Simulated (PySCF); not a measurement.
How methods differ on the ionisation energy of Bk⁶⁴⁺

Bk⁶⁴⁺ [Ar] 3d10 4s2 4p3 (4S) → Bk⁶⁵⁺ [Ar] 3d10 4s2 4p2 (3P), as a difference of total energies. Computed with PySCF 2.14 in an uncontracted even-tempered set (17 s from 11 bohr⁻², ratio 2.5; 14 p from 14 bohr⁻², ratio 2.5; 7 d from 25 bohr⁻², ratio 2.5; 4 f from 65 bohr⁻², ratio 2.7; 4 g from 97 bohr⁻², ratio 2.7), with the spin-free X2C one-electron Hamiltonian (Gaussian nucleus). Correlated levels: outer shells: [Ne] frozen; virtual orbitals above 40 to 60 times the deepest correlated orbital energy dropped. The calculations carry no spin-orbit coupling.

```
                method  ionisation energy (eV)
                   UHF                  4575.6
                   LDA                  4576.7
                   PBE                  4576.1
                  PBE0                  4576.4
                r2SCAN                  4577.4
                B2PLYP                  4576.8
               r2SCANh                  4577.4
    MP2 (outer shells)                  4576.9
SCS-MP2 (outer shells)                  4576.5
```

Spin-orbit coupling is strong in these open shells (close to jj coupling). The scalar numbers leave it out and a first-order estimate fails, so it can dominate the gap to the real levels.

Breit and QED terms and the two-electron picture change are absent.

For comparison: 4445 ± 24 eV (theoretical estimate listed by NIST; NIST Atomic Spectra Database, ionization energies).
